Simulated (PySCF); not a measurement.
C₆H₆F₃P.
Atom-mapped SMILES: `[F:1][C:2]([F:3])([F:4])[CH:5]1[CH:6]=[CH:7][PH:8][CH:9]=[CH:10]1`

NICS is the negative of the GIAO shielding at a point without a nucleus: at the ring centre (0) and 1 Å above and below it (1); zz is the component along the ring normal. Level: GIAO PBE0/pcSseg-1 (PySCF, non-relativistic, gas phase) on the GFN2-xTB geometry, one conformer.

Ring bond lengths (Å), with Mayer bond orders in brackets: C5–C6 1.509 (0.97), C6–C7 1.325 (1.91), C7–P8 1.815 (0.96), P8–C9 1.814 (0.96), C9–C10 1.325 (1.91), C10–C5 1.508 (0.97).

Q: What do the NICS probes read (ppm)?

A: 
```json
{"ring": "C5–C6–C7–P8–C9–C10", "type": "6-membered ring with P; formal bonds 2 double, 4 single", "NICS(0)": "-3.0", "NICS(1), two faces": "-5.2 / -2.6", "NICS(1)zz, two faces": "-5.6 / -1.6", "rms pucker (Å)": "0.24", "centre to ring atoms, mean (Å)": "1.51"}
```

Q: What do they say, and how far can they be read as aromaticity?

A: 
- C5–C6–C7–P8–C9–C10: mean NICS(1)zz -3.6 ppm, shielded. C5 has four or more neighbours, and the NICS criterion for π rings isn't applied. The two faces differ by 4.0 ppm, so no symmetry operation interchanges them.

Q: What field does 7.05 T along the ring normal induce along that normal at the first NICS(1) probe listed for ring C5–C6–C7–P8–C9–C10, 1 Å off the ring?

A: NICSzz × B0 = -5.6 ppm × 7.05 T = -39 μT, against the applied field.

Q: List the ring angles and the Hirshfeld charges of the ring atoms.

A: 
- C5–C6–C7–P8–C9–C10: C5 111.7° (-0.053 e), C6 122.4° (-0.056 e), C7 122.2° (-0.100 e), P8 95.5° (+0.133 e), C9 122.2° (-0.100 e), C10 122.4° (-0.056 e); sum 696.5° against 720° for a flat convex ring.

The run took 33 s of wall time on one thread of an Arm Neoverse V2 (shared host), and the process peaked at 0.93 GiB of memory. This is the whole shielding run at PBE0/pcSseg-1, SCF included.

Shape of the structure used: `[F:1][C:2]([F:3])([F:4])[CH:5]1[CH:6]=[CH:7][PH:8][CH:9]=[CH:10]1`: F1–C2–C5–C6 61°.
